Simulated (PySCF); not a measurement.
**Löwdin shares of the frontier orbitals**

Compound: MoOMe4, C4H12MoO (singlet state).
Structure used (PBE0-D3(BJ)/def2-SVP), in Å, numbered top down from 1:
```
atom  x, y, z in Å
Mo1   -0.1707    0.1731    0.6210
O2     0.0251   -0.0257    2.2563
C3     1.8663   -0.0490   -0.1174
H4     2.4619    0.7888    0.2744
H5     1.8618    0.0035   -1.2171
H6     2.3337   -0.9916    0.1894
C7     0.2478    2.1160   -0.0785
H8     0.4562    2.2067   -1.1550
H9     1.0246    2.6436    0.4929
H10   -0.7235    2.6106    0.1485
C11   -2.1177   -0.2305   -0.0559
H12   -2.5489    0.7905    0.0615
H13   -2.6734   -0.9021    0.6145
H14   -2.2388   -0.5592   -1.0978
C15    0.0125   -1.8730   -0.1176
H16   -0.9082   -2.4331    0.0995
H17    0.8562   -2.3816    0.3648
H18    0.1788   -1.8702   -1.2057
```

Computed with TDDFT CAM-B3LYP/def2-SVPD, vertical, gas phase, core orbitals frozen in the response, def2 core potentials past Kr in PySCF. Spin–orbit coupling is left out.

Kohn–Sham orbitals with the atoms that hold most of them (Löwdin shares over 4%, at most four atoms; ? is withheld):

```
orbital  ε (eV)                              atoms
 LUMO+2    0.34     Mo1 52%, O2 21%, C3 4%, C15 4%
 LUMO+1    0.14     Mo1 49%, O2 21%, C3 4%, C15 4%
   LUMO       ?                                  ?
   HOMO   -8.78   Mo1 22%, C15 17%, C3 16%, C7 10%
 HOMO-1   -9.04                                  ?
 HOMO-2  -10.23    Mo1 37%, C7 15%, C11 14%, C3 7%
 HOMO-3  -10.62  C11 16%, C7 15%, C15 13%, Mo1 13%
```

Give the leading atoms of the HOMO-1.

Mo1 (bonded to 4 C and O) 30%; C3 (bonded to Mo and 3 H) 15%; C15 (bonded to Mo and 3 H) 14%; C11 (bonded to Mo and 3 H) 10%. By element: carbon 40% or more, molybdenum 30%.

Give the leading atoms of the LUMO.

Mo1 (bonded to 4 C and O) 68%; C11 (bonded to Mo and 3 H) 6%; C7 (bonded to Mo and 3 H) 6%; O2 (bonded to Mo) 6%. By element: molybdenum 68%, carbon 12% or more, oxygen 6%.

What is the LUMO energy, and the HOMO–LUMO gap?

ε(LUMO) = -1.79 eV; the gap is 7.00 eV (0.2571 hartree).

How does S1 compare with the orbital gap of 7.00 eV?

S1 is at 2.92 eV (f = 0.0038), 4.07 eV below the gap, made of HOMO→LUMO (97%). 

One configuration dominates each of S1, S2, S3 and S5. Which, and how do the shares of the two leading atoms of either orbital change from the occupied to the empty one?

- S1 (2.92 eV, f 0.0038), HOMO→LUMO (97%): Mo1 22% → 68%, C15 17% → at most 6%, C11 at most 11% → 6%; the Löwdin share of molybdenum is 22% in HOMO and 68% in LUMO
- S2 (3.12 eV, f 0.0047), HOMO-1→LUMO (96%): Mo1 30% → 68%, C3 15% → at most 6%, C11 10% → 6%; the Löwdin share of molybdenum is 30% in HOMO-1 and 68% in LUMO
- S3 (3.97 eV, f 0.022), HOMO-2→LUMO (94%): Mo1 37% → 68%, C7 15% → 6%, C11 14% → 6%; the Löwdin share of molybdenum is 37% in HOMO-2 and 68% in LUMO
- S5 (5.00 eV, f 0.0004), HOMO→LUMO+1 (83%): Mo1 22% → 49%, C15 17% → 4%, O2 at most 11% → 21%; the Löwdin share of molybdenum is 22% in HOMO and 49% in LUMO+1

Löwdin shares depend on the basis, the more so with diffuse functions.

The TDDFT CAM-B3LYP/def2-SVPD run behind this (18 atoms in its input) needed 2.8 min on one thread of Intel Xeon at 2.5 GHz, with a peak memory of 1.3 GiB. The host was shared with other jobs.
